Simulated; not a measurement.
Reactions of `OBO`.

Calculated with an electronic-structure code (gas phase, PBE0-D4/def2-TZVP geometries, no zero-point term in ΔE). CCSD(T)/CBS adds triple-zeta CCSD(T) − MP2 to the extrapolated MP2 energy (def2 sets, frozen cores). This one scheme is used for every species. Functionals use def2-TZVPP. B3LYP here is the variant with VWN-RPA as its local correlation; programs differ in this. Elements past krypton have def2 core potentials. For Sb outer-core shells are correlated without core-valence functions, which leaves a few kJ/mol of doubt a bond. Scalar relativity is left out up to krypton. One conformer a species, not always the lowest. Close contacts that the SMILES don't draw, and that count in the energies: Cl···B 2.13 Å in `BC(C)Cl`.

```tsv
reaction	CCSD(T)/CBS(def2) (kJ/mol)
`OBO` + CH₃OH → `OBCO` + H₂O	128
`OBO` + `OCC[SiH2]S` → `OBCCO` + `O[SiH2]S`	?
`OBO` + `C=[C](F)[AlH][OH]` → `C=C(F)BO` + `[OH][AlH][OH]`	-27
`OBO` + `[SiH3]C[O][AlH][SiH3]` → `OB(O)OC[SiH3]` + `[AlH2][SiH3]`	35
`OBO` + `BC(C)Cl` → `BC(Cl)BO` + CH₃OH	184
`OBO` + `[CH3][Al]([OH])[F]` → `[CH3][Al]([F])[BH]O` + `OO`	667
`OBO` + `CC[SiH2]SC` → `CS[SiH2]BO` + `CCO`	245
`OBO` + `CCSC(C)C` → `CCSB(O)O` + `CCC`	-97
`OBO` + `CB[CH2][SbH2]` → `CBCBO` + `[OH][SbH2]`	?
`OBO` + `C[O][Zn][F]` → `OB(O)[O][Zn][F]` + CH₄	?
```

Question: Fill in the missing values. (An estimate is asked.)

Answer: Computed: `OBO` + `OCC[SiH2]S` → `OBCCO` + `O[SiH2]S`: +38.0 kJ/mol; `OBO` + `CB[CH2][SbH2]` → `CBCBO` + `[OH][SbH2]`: +139.4 kJ/mol; `OBO` + `C[O][Zn][F]` → `OB(O)[O][Zn][F]` + CH₄: -236.9 kJ/mol.

Largest T1 diagnostic: 0.017, for `C[O][Zn][F]`.

Wall-clock times of runs on species here (3 to 18 atoms): PBE0-D4/def2-TZVPP single point (30 runs), 0.2 to 10 s each on 2 to 4 threads, plus one NVIDIA H100 GPU for 4 of the runs; PBE0-D4/def2-TZVP vibrational analysis (17 runs), 0.8 s to 4.3 min each on 2 to 4 threads. They ran on various AMD EPYC, Arm Neoverse and Intel Xeon processors (where recorded). Some hosts and some GPUs were shared with other jobs. The program was a development build.
